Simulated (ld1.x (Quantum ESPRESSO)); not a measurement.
# Building the RRKJ potential for curium (LDA (PZ), scalar-relativistic).

Input for ld1.x (Quantum ESPRESSO) 7.5:

```
&input
   title='Cm', zed=96., rel=1, dft='PZ', iswitch=3,
   config='[Rn] 5f7 6d1 7s0 7p0',
   nld=4, rlderiv=3.20, eminld=-5.0, emaxld=5.0, deld=0.02
 /
 &inputp
   pseudotype=2, tm=.false., lloc=0,
   nlcc=.false.,
   file_pseudopw='Cm.UPF', file_wfcaegen='ae.wfc', file_wfcncgen='nc.wfc', file_beta='beta', file_chi='chi'
 /
4
6P  2  1   6.00   0.00  2.85  2.85  0.0
6D  3  2   1.00   0.00  2.15  2.15  0.0
5F  4  3   7.00   0.00  1.60  1.60  0.0
7S  1  0   0.00   0.00  2.95  2.95  0.0
 &test
   configts(1)='5f7 6p6 6d1 7s0 7p0'
 /
```

Command:

```bash
ld1.x < Cm.in > Cm.out
```

The program printed (shortened: banner, matrices, multipoles, cross overlaps and the repeated all-electron block are left out):

```
Program LD1 v.7.5
     --------------------------- All-electron run ----------------------------

     Cm
     scalar relativistic calculation

     atomic number is 96.00
     dft =PZ   lsd =0 sic =0 latt =0  beta=0.20 tr2=1.0E-14
     Exchange-correlation= PZ
                           (   1   1   0   0   0   0   0)
     mesh =1295 r(mesh) = 100.54967 a.u. xmin = -7.00 dx = 0.01250
     1 Ry =  13.60569312 eV, c = 137.03599908

     n l     nl                  e(Ry)          e(Ha)          e(eV)
     1 0     1S 1( 2.00)     -9474.3678     -4737.1839   -128905.3413
     2 0     2S 1( 2.00)     -1801.9990      -900.9995    -24517.4456
     2 1     2P 1( 6.00)     -1472.4877      -736.2438    -20034.2152
     3 0     3S 1( 2.00)      -462.1300      -231.0650     -6287.5987
     3 1     3P 1( 6.00)      -371.6868      -185.8434     -5057.0559
     4 0     4S 1( 2.00)      -121.5824       -60.7912     -1654.2124
     4 1     4P 1( 6.00)       -92.1155       -46.0578     -1253.2958
     3 2     3D 1(10.00)      -298.7064      -149.3532     -4064.1076
     5 0     5S 1( 2.00)       -28.5512       -14.2756      -388.4583
     5 1     5P 1( 6.00)       -19.2140        -9.6070      -261.4202
     4 2     4D 1(10.00)       -64.3862       -32.1931      -876.0191
     6 0     6S 1( 2.00)        -5.1675        -2.5838       -70.3075
     5 2     5D 1(10.00)        -9.9247        -4.9623      -135.0321
     4 3     4F 1(14.00)       -35.6217       -17.8108      -484.6578
     6 1     6P 1( 6.00)        -2.9437        -1.4719       -40.0514
     5 3     5F 1( 7.00)        -1.5356        -0.7678       -20.8925
     6 2     6D 1( 1.00)        -1.0875        -0.5438       -14.7965
     7 0     7S 1( 0.00)        -1.1876        -0.5938       -16.1585
     7 1     7P 1( 0.00)        -0.7759        -0.3879       -10.5565

     final scf error:  9.3E-15 reached in  31 iterations

     Etot =  -62419.258037 Ry,  -31209.629019 Ha, -849257.269817 eV

     Ekin =   74966.416532 Ry,   37483.208266 Ha, 1019970.057869 eV
     Encl = -159361.484612 Ry,  -79680.742306 Ha,-2168223.455258 eV
     Eh   =   22964.912895 Ry,   11482.456448 Ha,  312453.557447 eV
     Exc  =    -989.102852 Ry,    -494.551426 Ha,  -13457.429875 eV

     normalization and overlap integrals

     s(1S/1S) =  1.000000  <r> =   0.0128  <r2> =    0.0002  r(max) =   0.0075
     s(2S/2S) =  1.000000  <r> =   0.0537  <r2> =    0.0034  r(max) =   0.0450
     s(2P/2P) =  1.000000  <r> =   0.0507  <r2> =    0.0032  r(max) =   0.0392
     s(3S/3S) =  1.000000  <r> =   0.1386  <r2> =    0.0220  r(max) =   0.1285
     s(3P/3P) =  1.000000  <r> =   0.1439  <r2> =    0.0241  r(max) =   0.1318
     s(4S/4S) =  1.000000  <r> =   0.2988  <r2> =    0.1007  r(max) =   0.2860
     s(4P/4P) =  1.000000  <r> =   0.3240  <r2> =    0.1191  r(max) =   0.3082
     s(3D/3D) =  1.000000  <r> =   0.1312  <r2> =    0.0201  r(max) =   0.1079
     s(5S/5S) =  1.000000  <r> =   0.6123  <r2> =    0.4191  r(max) =   0.5831
     s(5P/5P) =  1.000000  <r> =   0.6921  <r2> =    0.5376  r(max) =   0.6526
     s(4D/4D) =  1.000000  <r> =   0.3353  <r2> =    0.1292  r(max) =   0.3082
     s(6S/6S) =  1.000000  <r> =   1.3415  <r2> =    2.0102  r(max) =   1.2345
     s(5D/5D) =  1.000000  <r> =   0.8044  <r2> =    0.7347  r(max) =   0.7303
     s(4F/4F) =  1.000000  <r> =   0.3276  <r2> =    0.1250  r(max) =   0.2653
     s(6P/6P) =  1.000000  <r> =   1.6711  <r2> =    3.1404  r(max) =   1.4891
     s(5F/5F) =  1.000000  <r> =   1.2169  <r2> =    1.8107  r(max) =   0.9145
     s(6D/6D) =  1.000000  <r> =   2.5921  <r2> =    7.7120  r(max) =   2.1397
     s(7S/7S) =  1.000000  <r> =   3.2756  <r2> =   11.9405  r(max) =   2.9614
     s(7P/7P) =  1.000000  <r> =   4.2371  <r2> =   20.0101  r(max) =   3.8503

     ------------------------ End of All-electron run ------------------------

     --------------------- Generating NC pseudopotential ---------------------

      Generating local pot.: lloc=0, matching radius rcloc =   2.9500

      Wfc   6P  rcut= 2.817  Estimated cut-off energy=       23.51 Ry
      This function has    0 nodes for 0 < r <    2.817

      Wfc   6D  rcut= 2.140  Estimated cut-off energy=       50.15 Ry
      This function has    0 nodes for 0 < r <    2.140

      Wfc   5F  rcut= 1.585  Estimated cut-off energy=      118.35 Ry
      This function has    0 nodes for 0 < r <    1.585

     ------------------- End of pseudopotential generation -------------------

     Computing logarithmic derivative in   3.21209
     Computing logarithmic derivative in   3.21209
     Computing the partial wave expansion
       no projector for channel:   0
     R is outside the sphere for l=    1 j= 0.00
     R is outside the sphere for l=    2 j= 0.00
     R is outside the sphere for l=    3 j= 0.00

     ---------------------- Testing the pseudopotential ----------------------

     Cm
     scalar relativistic calculation

     atomic number is 96.00   valence charge is 16.00
     dft =PZ   lsd =0 sic =0 latt =0  beta=0.20 tr2=1.0E-14
     mesh =1295 r(mesh) = 100.54967 xmin = -7.00 dx = 0.01250

     n l     nl             e AE (Ry)        e PS (Ry)    De AE-PS (Ry)
     4 3     5F   1( 7.00)       -1.53557       -1.53557        0.00000
     2 1     6P   1( 6.00)       -2.94372       -2.94372       -0.00000
     3 2     6D   1( 1.00)       -1.08752       -1.08752        0.00000
     1 0     7S   1( 0.00)       -1.18763       -1.18763        0.00000
     3 1     7P   1( 0.00)       -0.77589       -0.72630       -0.04959  !

     eps = 4.7E-17  iter =  3

     Etot =  -62419.258037 Ry,  -31209.629019 Ha, -849257.269817 eV
     Etotps =  -142.495319 Ry,     -71.247660 Ha,   -1938.747583 eV

     Ekin =     110.966248 Ry,      55.483124 Ha,    1509.772711 eV
     Encl =    -214.454123 Ry,    -107.227061 Ha,   -2917.796983 eV
     Ehrt =     117.883233 Ry,      58.941616 Ha,    1603.883086 eV
     Ecxc =     -15.714325 Ry,      -7.857163 Ha,    -213.804290 eV
     Epseu=    -141.176351 Ry,     -70.588176 Ha,   -1920.802109 eV

     ---------------------- End of pseudopotential test ----------------------
```

Generation and configuration tests took about 3.3 s on one core of a shared server CPU.

Transferability test of the new file with ld1.x, input:

```
&input
   title='Cm', zed=96., rel=1, dft='PZ', iswitch=2,
   config='[Rn] 5f7 6d1 7s0 7p0'
 /
 &test
   file_pseudo='Cm.UPF', nconf=10,
   configts(1)='5f7 6p6 6d1 7s0 7p0',
   configts(2)='5f7 6p6 6d1 7s2 7p0',
   configts(3)='5f7 6p6 6d1 7s1 7p0',
   configts(4)='5f7 6p6 6d0 7s0 7p0',
   configts(5)='5f7 6p6 6d1.5 7s1.5 7p0',
   configts(6)='5f7 6p6 6d2 7s0 7p0',
   configts(7)='5f7 6p6 6d0 7s2 7p0',
   configts(8)='5f6 6p6 6d2 7s1 7p0',
   configts(9)='5f7 6p6 6d1 7s0 7p0', lsdts(9)=1,
   configts(10)='5f7 6p6 6d1 7s2 7p0', lsdts(10)=1
 /
```

```bash
ld1.x < Cm.test.in > Cm.test.out
```

Pseudopotential blocks of its output, shortened (energy terms left out; the distinct warnings before each block abridged to one line each):

```
     Warning: n=4, l=3 expected 0 nodes, found 1
     ---------------------- Testing the pseudopotential ----------------------

     n l     nl             e AE (Ry)        e PS (Ry)    De AE-PS (Ry)
     4 3     5F   1( 7.00)       -1.53557       -1.53557        0.00000
     2 1     6P   1( 6.00)       -2.94372       -2.94372       -0.00000
     3 2     6D   1( 1.00)       -1.08752       -1.08752        0.00000
     1 0     7S   1( 0.00)       -1.18763       -1.18763        0.00000
     3 1     7P   1( 0.00)       -0.77589       -0.72630       -0.04959  !

     eps = 7.9E-15  iter = 14

     Etot =  -62419.258037 Ry,  -31209.629019 Ha, -849257.269816 eV
     Etotps =  -142.495319 Ry,     -71.247660 Ha,   -1938.747585 eV

     ---------------------- End of pseudopotential test ----------------------

          ---------------------- Testing the pseudopotential ----------------------

     n l     nl             e AE (Ry)        e PS (Ry)    De AE-PS (Ry)
     4 3     5F   1( 7.00)       -0.50846       -0.52195        0.01349  !
     2 1     6P   1( 6.00)       -1.91822       -1.92536        0.00714  !
     3 2     6D   1( 1.00)       -0.16025       -0.16065        0.00040
     1 0     7S   1( 2.00)       -0.34622       -0.34630        0.00007
     3 1     7P   1( 0.00)       -0.08698       -0.07221       -0.01477  !

     eps = 1.2E-15  iter = 20

     Etot =  -62420.767142 Ry,  -31210.383571 Ha, -849277.802241 eV
     Etotps =  -144.005146 Ry,     -72.002573 Ha,   -1959.289828 eV
     dEtot_ae =      -1.509105 Ry
     dEtot_ps =      -1.509827 Ry,   Delta E=       0.000722 Ry

     ---------------------- End of pseudopotential test ----------------------

          ---------------------- Testing the pseudopotential ----------------------

     n l     nl             e AE (Ry)        e PS (Ry)    De AE-PS (Ry)
     4 3     5F   1( 7.00)       -0.98611       -0.99366        0.00755  !
     2 1     6P   1( 6.00)       -2.39601       -2.39984        0.00383
     3 2     6D   1( 1.00)       -0.59509       -0.59527        0.00018
     1 0     7S   1( 1.00)       -0.74886       -0.74876       -0.00010
     3 1     7P   1( 0.00)       -0.41379       -0.38364       -0.03015  !

     eps = 4.9E-15  iter = 23

     Etot =  -62420.224297 Ry,  -31210.112148 Ha, -849270.416450 eV
     Etotps =  -143.461972 Ry,     -71.730986 Ha,   -1951.899563 eV
     dEtot_ae =      -0.966260 Ry
     dEtot_ps =      -0.966653 Ry,   Delta E=       0.000393 Ry

     ---------------------- End of pseudopotential test ----------------------

          ---------------------- Testing the pseudopotential ----------------------

     n l     nl             e AE (Ry)        e PS (Ry)    De AE-PS (Ry)
     4 3     5F   1( 7.00)       -2.27468       -2.28029        0.00560  !
     2 1     6P   1( 6.00)       -3.66985       -3.67347        0.00362
     3 2     6D   1( 0.00)       -1.71638       -1.71795        0.00157
     1 0     7S   1( 0.00)       -1.71924       -1.71985        0.00061
     3 1     7P   1( 0.00)       -1.21188       -1.12964       -0.08225  !

     eps = 8.3E-16  iter = 12

     Etot =  -62417.862032 Ry,  -31208.931016 Ha, -849238.276205 eV
     Etotps =  -141.097846 Ry,     -70.548923 Ha,   -1919.733997 eV
     dEtot_ae =       1.396005 Ry
     dEtot_ps =       1.397473 Ry,   Delta E=      -0.001468 Ry

     ---------------------- End of pseudopotential test ----------------------

          ---------------------- Testing the pseudopotential ----------------------

     n l     nl             e AE (Ry)        e PS (Ry)    De AE-PS (Ry)
     4 3     5F   1( 7.00)       -0.47912       -0.48736        0.00824  !
     2 1     6P   1( 6.00)       -1.88975       -1.89398        0.00422
     3 2     6D   1( 1.50)       -0.14521       -0.14491       -0.00030
     1 0     7S   1( 1.50)       -0.33649       -0.33664        0.00015
     3 1     7P   1( 0.00)       -0.08461       -0.07098       -0.01363  !

     eps = 7.0E-15  iter = 25

     Etot =  -62420.672912 Ry,  -31210.336456 Ha, -849276.520178 eV
     Etotps =  -143.910752 Ry,     -71.955376 Ha,   -1958.005534 eV
     dEtot_ae =      -1.414875 Ry
     dEtot_ps =      -1.415433 Ry,   Delta E=       0.000558 Ry

     ---------------------- End of pseudopotential test ----------------------

          ---------------------- Testing the pseudopotential ----------------------

     n l     nl             e AE (Ry)        e PS (Ry)    De AE-PS (Ry)
     4 3     5F   1( 7.00)       -0.89798       -0.89394       -0.00404
     2 1     6P   1( 6.00)       -2.31080       -2.30831       -0.00249
     3 2     6D   1( 2.00)       -0.53909       -0.53768       -0.00141
     1 0     7S   1( 0.00)       -0.70807       -0.70826        0.00020
     3 1     7P   1( 0.00)       -0.38811       -0.36162       -0.02649  !

     eps = 2.8E-15  iter = 21

     Etot =  -62420.062870 Ry,  -31210.031435 Ha, -849268.220129 eV
     Etotps =  -143.299607 Ry,     -71.649804 Ha,   -1949.690480 eV
     dEtot_ae =      -0.804833 Ry
     dEtot_ps =      -0.804288 Ry,   Delta E=      -0.000545 Ry

     ---------------------- End of pseudopotential test ----------------------

          ---------------------- Testing the pseudopotential ----------------------

     n l     nl             e AE (Ry)        e PS (Ry)    De AE-PS (Ry)
     4 3     5F   1( 7.00)       -1.08485       -1.10547        0.02061  !
     2 1     6P   1( 6.00)       -2.49063       -2.50181        0.01118  !
     3 2     6D   1( 0.00)       -0.65729       -0.65969        0.00240
     1 0     7S   1( 2.00)       -0.79243       -0.79229       -0.00014
     3 1     7P   1( 0.00)       -0.44052       -0.40641       -0.03411  !

     eps = 8.6E-15  iter = 17

     Etot =  -62420.368827 Ry,  -31210.184414 Ha, -849272.382887 eV
     Etotps =  -143.605334 Ry,     -71.802667 Ha,   -1953.850108 eV
     dEtot_ae =      -1.110790 Ry
     dEtot_ps =      -1.110015 Ry,   Delta E=      -0.000775 Ry

     ---------------------- End of pseudopotential test ----------------------

          ---------------------- Testing the pseudopotential ----------------------

     n l     nl             e AE (Ry)        e PS (Ry)    De AE-PS (Ry)
     4 3     5F   1( 6.00)       -1.27504       -1.32882        0.05378  !
     2 1     6P   1( 6.00)       -2.58230       -2.62582        0.04351  !
     3 2     6D   1( 2.00)       -0.67675       -0.68107        0.00432
     1 0     7S   1( 1.00)       -0.79404       -0.78722       -0.00683  !
     3 1     7P   1( 0.00)       -0.43539       -0.39933       -0.03606  !

     eps = 7.0E-15  iter = 19

     Etot =  -62419.726920 Ry,  -31209.863460 Ha, -849263.649301 eV
     Etotps =  -142.939906 Ry,     -71.469953 Ha,   -1944.796490 eV
     dEtot_ae =      -0.468883 Ry
     dEtot_ps =      -0.444586 Ry,   Delta E=      -0.024297 Ry

     ---------------------- End of pseudopotential test ----------------------

          Warning: n=2, l=1 expected 0 nodes, found 1
     ---------------------- Testing the pseudopotential ----------------------

     n l     nl             e AE (Ry)        e PS (Ry)    De AE-PS (Ry)
     4 3     5F   1( 7.00)       -1.63312       -1.73121        0.09809  !
     2 1     6P   1( 3.00)       -3.01939       -3.06557        0.04618  !
     3 2     6D   1( 1.00)       -1.13037       -1.13594        0.00557  !
     1 0     7S   1( 0.00)       -1.21620       -1.21242       -0.00378
     3 1     7P   1( 0.00)       -0.79249       -0.73919       -0.05330  !
     4 3     5F   2( 0.00)       -1.35446       -1.09222       -0.26224  !
     2 1     6P   2( 3.00)       -2.80751       -2.68501       -0.12250  !
     3 2     6D   2( 0.00)       -1.01059       -0.99288       -0.01771  !
     1 0     7S   2( 0.00)       -1.13185       -1.13472        0.00287
     3 1     7P   2( 0.00)       -0.73724       -0.68734       -0.04989  !

     eps = 7.6E-15  iter = 15

     Etot =  -62419.772920 Ry,  -31209.886460 Ha, -849264.275152 eV
     Etotps =  -143.581783 Ry,     -71.790891 Ha,   -1953.529676 eV
     dEtot_ae =      -0.514883 Ry
     dEtot_ps =      -1.086464 Ry,   Delta E=       0.571581 Ry

     ---------------------- End of pseudopotential test ----------------------

          ---------------------- Testing the pseudopotential ----------------------

     n l     nl             e AE (Ry)        e PS (Ry)    De AE-PS (Ry)
     4 3     5F   1( 7.00)       -0.59846       -0.70832        0.10986  !
     2 1     6P   1( 3.00)       -1.98669       -2.03819        0.05149  !
     3 2     6D   1( 1.00)       -0.18908       -0.19248        0.00340
     1 0     7S   1( 1.00)       -0.36383       -0.36008       -0.00375
     3 1     7P   1( 0.00)       -0.09335       -0.07682       -0.01653  !
     4 3     5F   2( 0.00)       -0.32606       -0.09782       -0.22824  !
     2 1     6P   2( 3.00)       -1.78294       -1.66691       -0.11603  !
     3 2     6D   2( 0.00)       -0.10810       -0.09664       -0.01146  !
     1 0     7S   2( 1.00)       -0.31296       -0.31521        0.00225
     3 1     7P   2( 0.00)       -0.07451       -0.05966       -0.01485  !

     eps = 9.0E-15  iter = 28

     Etot =  -62421.263325 Ry,  -31210.631663 Ha, -849284.553156 eV
     Etotps =  -145.071555 Ry,     -72.535777 Ha,   -1973.799056 eV
     dEtot_ae =      -2.005288 Ry
     dEtot_ps =      -2.576236 Ry,   Delta E=       0.570947 Ry

     ---------------------- End of pseudopotential test ----------------------
```
